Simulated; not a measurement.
Gas-phase electronic energies from the program, PBE0-D4/def2-TZVP geometries. CBS: MP2 limit from def2 TZ/QZ plus the TZ coupled-cluster correction, frozen cores. This one scheme is used for every species. DFT in def2-TZVPP. B3LYP here is the variant with VWN-RPA as its local correlation; programs differ in this. Each species was taken in one conformer, which may not be the lowest. Close contacts that the SMILES don't draw, and that count in the energies: Cl···Al 2.56 Å in `[AlH2][SiH]([SiH3])CCl`.

Consider the formal exchange of groups at the Si–C bond: `[AlH2][SiH]([SiH3])CCl` + `C#CN` → `N[SiH]([AlH2])[SiH3]` + `C#CCCl`.

```csv
level,ΔE (kJ/mol),difference from CCSD(T)/CBS
PBE-D4,-25.1,17.8
r2SCAN-D4,-31.2,11.7
PBE0-D4,-27.2,15.7
B3LYP-D4,-39.3,3.6
ωB97X-V,-34.6,8.3
ωB97M-V,-32.2,10.7
B2PLYP,-45.2,-2.3
PBE,-29.0,13.9
r2SCAN,-32.2,10.7
PBE0,-30.6,12.3
B3LYP,-45.7,-2.8
HF/def2-TZVPP,-60.2,-17.3
MP2/def2-TZVPP,-43.6,-0.7
SCS-MP2/def2-TZVPP,-49.2,-6.3
CCSD/def2-TZVPP,-46.5,-3.6
CCSD(T)/def2-TZVPP,-42.3,0.6
HF/def2-QZVPP,-61.7,-18.8
MP2/def2-QZVPP,-44.4,-1.5
SCS-MP2/def2-QZVPP,-50.2,-7.3
HF/CBS(def2),-61.9,-19.0
MP2/CBS(def2),-44.1,-1.2
CCSD/CBS(def2),-47.1,-4.2
CCSD(T)/CBS,-42.9,0
```

Largest T1 diagnostic among the species: 0.013.

The D4 term adds +6.4 kJ/mol with B3LYP and +3.4 kJ/mol with PBE0; it sums over pairs of atoms, weighted by their polarisabilities, and B3LYP, whose exchange is more repulsive, gets the larger term. In def2-TZVPP, CCSD(T) changes the Hartree–Fock value by +17.9 kJ/mol (the triples alone add +4.2 kJ/mol) and MP2 changes it by +16.6 kJ/mol.

CCSD(T)/CBS has its own doubt, a few kJ/mol and more with outer-core shells, so smaller differences from it don't rank the levels.

Wall times of runs on species here (6 to 13 atoms): PBE-D4/def2-TZVPP single point (4 runs), 0.6 to 3 s each on 2 to 4 threads; B3LYP-D4/def2-TZVPP single point (4 runs), 0.75 to 6.5 s each on 2 to 4 threads; MP2/def2-QZVPP single point (3 runs), 8.5 to 26 s each on 2 to 4 threads; CCSD(T)/def2-QZVPP single point, 2.9 min on 2 threads. They ran on various AMD EPYC, Arm Neoverse and Intel Xeon processors (where recorded). Some hosts were shared, and the program was a development build.
